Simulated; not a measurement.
Values are calculated unless marked as measured or tabulated.
The livermorium ion Lv89+, 27 electrons, occupied as [Ar] 3d9 (not the ground configuration). Level of theory: scalar-relativistic Kohn-Sham, PBEsol, spin-polarised, spherical densities, finite nucleus; open shells are filled with parallel spins first (spin-orbit coupling, left out, can overturn this in heavy ions); Fermi nuclear charge, rms radius 6.12 fm (estimated from 0.836 A^(1/3) + 0.57 fm) (a radial shooting solver on a logarithmic mesh with Libxc functionals).

Normalised radial functions P(r) = r R(r), r in bohr:

| r | 3p up | 3d up | 4s up |
|---|---|---|---|
| 0.0004337 | 0.0162 | 0.0000 | 0.4945 |
| 0.0004851 | 0.0192 | 0.0001 | 0.5232 |
| 0.000547 | 0.0230 | 0.0001 | 0.5547 |
| 0.0006118 | 0.0272 | 0.0001 | 0.5847 |
| 0.0006898 | 0.0326 | 0.0001 | 0.6174 |
| 0.0007715 | 0.0386 | 0.0002 | 0.6482 |
| 0.000863 | 0.0456 | 0.0002 | 0.6790 |
| 0.000973 | 0.0545 | 0.0003 | 0.7117 |
| 0.001088 | 0.0644 | 0.0004 | 0.7416 |
| 0.001217 | 0.0761 | 0.0006 | 0.7703 |
| 0.001373 | 0.0908 | 0.0008 | 0.7993 |
| 0.001535 | 0.1071 | 0.0011 | 0.8239 |
| 0.001731 | 0.1278 | 0.0014 | 0.8470 |
| 0.001936 | 0.1505 | 0.0019 | 0.8645 |
| 0.002165 | 0.1771 | 0.0025 | 0.8771 |
| 0.002442 | 0.2105 | 0.0034 | 0.8838 |
| 0.002731 | 0.2470 | 0.0045 | 0.8825 |
| 0.003055 | 0.2895 | 0.0060 | 0.8725 |
| 0.003444 | 0.3425 | 0.0082 | 0.8504 |
| 0.003852 | 0.3998 | 0.0108 | 0.8175 |
| 0.004343 | 0.4706 | 0.0147 | 0.7672 |
| 0.004858 | 0.5463 | 0.0194 | 0.7045 |
| 0.005434 | 0.6322 | 0.0257 | 0.6253 |
| 0.006127 | 0.7362 | 0.0347 | 0.5205 |
| 0.006853 | 0.8447 | 0.0457 | 0.4034 |
| 0.007726 | 0.9732 | 0.0613 | 0.2570 |
| 0.008642 | 1.1039 | 0.0805 | 0.1016 |
| 0.009666 | 1.2435 | 0.1054 | -0.0699 |
| 0.0109 | 1.4000 | 0.1400 | -0.2678 |
| 0.01219 | 1.5485 | 0.1818 | -0.4603 |
| 0.01363 | 1.6938 | 0.2350 | -0.6530 |
| 0.01537 | 1.8376 | 0.3075 | -0.8489 |
| 0.0172 | 1.9507 | 0.3928 | -1.0097 |
| 0.01939 | 2.0360 | 0.5066 | -1.1426 |
| 0.02169 | 2.0680 | 0.6371 | -1.2139 |
| 0.02426 | 2.0391 | 0.7942 | -1.2190 |
| 0.02735 | 1.9236 | 0.9945 | -1.1354 |
| 0.03059 | 1.7226 | 1.2125 | -0.9637 |
| 0.03421 | 1.4211 | 1.4597 | -0.6983 |
| 0.03858 | 0.9815 | 1.7528 | -0.3168 |
| 0.04315 | 0.4670 | 2.0453 | 0.1104 |
| 0.04865 | -0.1782 | 2.3658 | 0.6066 |
| 0.05441 | -0.8382 | 2.6548 | 1.0561 |
| 0.06086 | -1.5124 | 2.9139 | 1.4336 |
| 0.06862 | -2.1931 | 3.1324 | 1.6873 |
| 0.07676 | -2.7305 | 3.2568 | 1.7227 |
| 0.08654 | -3.1406 | 3.2814 | 1.4995 |
| 0.0968 | -3.3267 | 3.1892 | 1.0392 |
| 0.1083 | -3.3043 | 2.9832 | 0.3688 |
| 0.1221 | -3.0598 | 2.6485 | -0.4959 |
| 0.1365 | -2.6653 | 2.2557 | -1.3221 |
| 0.1527 | -2.1707 | 1.8209 | -2.0377 |
| 0.1722 | -1.6083 | 1.3543 | -2.5544 |
| 0.1926 | -1.1211 | 0.9581 | -2.7302 |
| 0.2172 | -0.6924 | 0.6079 | -2.5853 |
| 0.2429 | -0.4002 | 0.3641 | -2.2039 |
| 0.2717 | -0.2082 | 0.1981 | -1.6926 |
| 0.3063 | -0.0908 | 0.0916 | -1.1313 |
| 0.3426 | -0.0365 | 0.0394 | -0.6895 |
| 0.3832 | -0.0127 | 0.0148 | -0.3713 |
| 0.4321 | -0.0034 | 0.0044 | -0.1646 |
| 0.4833 | -0.0008 | 0.0012 | -0.0660 |
| 0.5449 | -0.0001 | 0.0002 | -0.0206 |
| 0.6095 | 0.0000 | 0.0000 | -0.0058 |

3p up: eigenvalue -15469.1 eV, 1 radial node at r = 0.0471 bohr, <r> = 0.108 bohr, 90 % of the charge inside 0.162 bohr. 3d up: eigenvalue -13769.7 eV, 0 radial nodes, <r> = 0.0996 bohr, 90 % of the charge inside 0.153 bohr. 4s up (empty): eigenvalue -9361.5 eV, 3 radial nodes at r = 0.00925, 0.0420, 0.114 bohr, <r> = 0.195 bohr, 90 % of the charge inside 0.277 bohr.

The run behind this took 0.2 s of wall time on one thread (processor not recorded).
